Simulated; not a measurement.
Start from `C[Si@H]1C[C@H]1Cl` and change one atom or group (the configuration at a centre changes too) to get `F[Si@H]1C[C@@H]1Cl`.

PBE0-D4/def2-TZVP geometries, multiplicity 1.

```json
{"property": "LUMO energy (PBE0/def2-TZVPP) / eV", "`C[Si@H]1C[C@H]1Cl`": "0.19"}
{"property": "LUMO energy (ωB97M-V/def2-TZVPP) / eV", "`C[Si@H]1C[C@H]1Cl`": "1.93"}
{"property": "HOMO–LUMO gap (B3LYP/def2-TZVPP) / eV", "`C[Si@H]1C[C@H]1Cl`": "6.54"}
{"property": "HOMO energy (ωB97M-V/def2-TZVPP) / eV", "`C[Si@H]1C[C@H]1Cl`": "-8.94"}
{"property": "size of the dipole moment (B3LYP/def2-TZVPP) / D", "`C[Si@H]1C[C@H]1Cl`": "2.07"}
{"property": "size of the dipole moment (PBE/def2-TZVPP) / D", "`C[Si@H]1C[C@H]1Cl`": "1.90"}
```

Problem. What does the change do to each property? (Estimate.)

Solution. The program gave:
```json
{"property": "LUMO energy (PBE0/def2-TZVPP) / eV", "`F[Si@H]1C[C@@H]1Cl`": "-0.16", "shift": "-0.35"}
{"property": "LUMO energy (ωB97M-V/def2-TZVPP) / eV", "`F[Si@H]1C[C@@H]1Cl`": "1.75", "shift": "-0.18"}
{"property": "HOMO–LUMO gap (B3LYP/def2-TZVPP) / eV", "`F[Si@H]1C[C@@H]1Cl`": "6.65", "shift": "0.11"}
{"property": "HOMO energy (ωB97M-V/def2-TZVPP) / eV", "`F[Si@H]1C[C@@H]1Cl`": "-9.41", "shift": "-0.47"}
{"property": "size of the dipole moment (B3LYP/def2-TZVPP) / D", "`F[Si@H]1C[C@@H]1Cl`": "1.20", "shift": "-0.87"}
{"property": "size of the dipole moment (PBE/def2-TZVPP) / D", "`F[Si@H]1C[C@@H]1Cl`": "1.16", "shift": "-0.74"}
```

With PBE0 the HOMO falls by 0.45 eV and the LUMO falls by 0.35 eV, so the gap widens by about 0.10 eV. PBE moves the HOMO by -0.38 eV and ωB97M-V by -0.47 eV. Dipoles are sizes alone; their direction can turn.

B3LYP here is the variant with VWN-RPA as its local correlation; programs differ in this.

Positive LUMOs are unbound, so they and the gaps depend on the basis.

Wall times of runs on species here (9 to 12 atoms): PBE0-D4/def2-TZVPP single point (2 runs), 1.8 to 3.8 s each; wB97M-V/def2-TZVPP single point (2 runs), 5.5 to 14 s each; PBE0-D4/def2-TZVP relaxation (2 runs), 23 to 52 s each. They ran on 4 threads of Arm Neoverse V1 or Intel Xeon 6975P-C. The hosts were shared with other jobs. The program was a development build.
